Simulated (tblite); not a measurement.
Species: C₅H₁₂O₂Si₂.
Numbering: `[O:1]=[C:2](/[CH:3]=[CH:4]/[O:5][SiH3:6])[CH2:7][CH2:8][SiH3:9]` (hydrogens: H10 on C3; H11 on C4; H12, H13, H14 on Si6; H15, H16 on C7; H17, H18 on C8; H19, H20, H21 on Si9)

A start from a force field or distance geometry was refined with GFN2-xTB geometry optimisation, gas phase in tblite 0.8.0. Values at the start:

| coordinate | start |
| --- | --- |
| O1=C2 | 1.270 Å |
| C2–C3 | 1.467 Å |
| C2–C7 | 1.480 Å |
| C3=C4 | 1.329 Å |
| C3–H10 | 1.089 Å |
| C4–O5 | 1.378 Å |
| C4–H11 | 1.088 Å |
| O5–Si6 | 1.720 Å |
| Si6–H12 | 1.471 Å |
| Si6–H13 | 1.444 Å |
| C7–C8 | 1.502 Å |
| C7–H15 | 1.110 Å |
| C8–Si9 | 1.855 Å |
| C8–H17 | 1.108 Å |
| Si9–H19 | 1.474 Å |
| Si9–H20 | 1.462 Å |
| O1–C2–C3 | 118.5° |
| O1–C2–C7 | 117.8° |
| C2–C3–C4 | 120.7° |
| C2–C7–C8 | 112.4° |
| C3–C2–C7 | 123.6° |
| C3–C4–O5 | 116.3° |
| C4–O5–Si6 | 125.8° |
| C7–C8–Si9 | 113.1° |
| O1–C2–C3–C4 | -2° |
| O1–C2–C7–C8 | 1° |
| C2–C7–C8–Si9 | 60° |
| C3–C4–O5–Si6 | -111° |

Question: How do these coordinates change at the GFN2-xTB level?

Answer: 
| coordinate | GFN2-xTB (Å or °) | change |
| --- | --- | --- |
| O5–Si6 | 1.642 | -0.078 |
| C8–Si9 | 1.913 | +0.058 |
| C4–O5 | 1.322 | -0.056 |
| O1=C2 | 1.218 | -0.052 |
| C2–C7 | 1.505 | +0.025 |
| C7–C8 | 1.521 | +0.019 |
| C8–H17 | 1.091 | -0.017 |
| C7–H15 | 1.093 | -0.017 |
| C3=C4 | 1.340 | +0.011 |
| C3–H10 | 1.079 | -0.010 |
| C2–C3 | 1.458 | -0.009 |
| Si6–H13 | 1.453 | +0.009 |
| Si6–H12 | 1.462 | -0.009 |
| Si9–H19 | 1.481 | +0.007 |
| C4–H11 | 1.086 | -0.002 |
| Si9–H20 | 1.462 | 0.000 |
| C4–O5–Si6 | 133.2 | +7.4 |
| C3–C2–C7 | 116.4 | -7.2 |
| C3–C4–O5 | 123.3 | +7.0 |
| O1–C2–C3 | 122.7 | +4.2 |
| O1–C2–C7 | 120.9 | +3.1 |
| C2–C7–C8 | 110.9 | -1.5 |
| C7–C8–Si9 | 112.8 | -0.3 |
| C2–C3–C4 | 120.7 | 0.0 |
| C3–C4–O5–Si6 | 170 | -79 |
| O1–C2–C7–C8 | -20 | -21 |
| C2–C7–C8–Si9 | 44 | -16 |
| O1–C2–C3–C4 | 1 | +3 |

The energy falls by 83.0 kJ/mol over 224 L-BFGS steps, the largest force on an atom goes from 3.90 to 0.007 eV/Å, and the atoms move by 0.641 Å rms after alignment. The bond that changes most is O5–Si6 (silyl ether oxygen to oxygen-bound silicon), which shortens by 0.078 Å. Bonds longer at the end by more than 0.005 Å: 7 of 20; shorter: 11. Among the dihedrals that turn most is C3–C4–O5–Si6, from -111° to 170°. Rotational constants go from 4295, 356.3, 345.1 to 4074, 363.6, 339.7 MHz.

On an Arm Neoverse V2 with one thread, shared host, this took 1.8 s.

Its GFN2-xTB frequencies are all real (lowest 33 cm⁻¹). One conformer, not necessarily the lowest.

The numbers are calculated, not measured.
